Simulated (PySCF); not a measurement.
**Ionisation energy of U⁵⁰⁺ by level of theory**

U⁵⁰⁺ [Kr] 4d6 (5D) → U⁵¹⁺ [Kr] 4d5 (6S), as a difference of total energies. Calculation: PySCF 2.14, in an uncontracted even-tempered set (18 s from 6.6 bohr⁻², ratio 2.5; 14 p from 8.6 bohr⁻², ratio 2.5; 8 d from 8.6 bohr⁻², ratio 2.5; 4 f from 39 bohr⁻², ratio 2.7; 3 g from 58 bohr⁻², ratio 2.7); scalar relativity by spin-free X2C-1e. Correlated levels: outer shells: [Ar] 3d10 frozen; virtual orbitals above 40 to 60 times the deepest correlated orbital energy dropped. The calculations carry no spin-orbit coupling.

```csv
method,ionisation energy (eV)
UHF,2880.1
LDA,2883.8
PBE,2883.9
PBE0,2883.5
r2SCAN,2882.8
MP2 (outer shells),2880.4
SCS-MP2 (outer shells),2880.6
```

Spin-orbit coupling is strong in these open shells (close to jj coupling). The scalar numbers leave it out and a first-order estimate fails, so it can dominate the gap to the real levels.

Breit and QED terms and the two-electron picture change are absent.

For comparison: 2867 ± 4 eV (theoretical estimate listed by NIST; NIST Atomic Spectra Database, ionization energies).
